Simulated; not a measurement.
Task: Coulomb parameter of the 5f shell of the nobelium ion No2+ in the model configuration [Rn] 5f13 7s1, as a second difference U = [E(n + 0.5) + E(n - 0.5) - 2 E(n)] / (0.5)^2 with all orbitals relaxed. "Bare": the charge of the atom changes with n. "Screened": the 7s shell takes up the change at fixed total charge, which measures U(5f,5f) + U(7s,7s) - 2 U(5f,7s). Method: scalar-relativistic Kohn-Sham, PBE, spin-unpolarised, spherical densities, point nucleus; computed with a radial shooting solver on a logarithmic mesh with Libxc functionals. Estimate both.

Result: U(bare) = 15.614 eV, U(screened by 7s) = 4.985 eV, against the Slater integral F0(5f,5f) = 24.554 eV with frozen orbitals.

Timing: 5 timed runs behind this took 0.2 to 0.21 s of wall time each (median 0.21 s), on one thread of Arm Neoverse V2. The hosts were shared, so the times are rough.
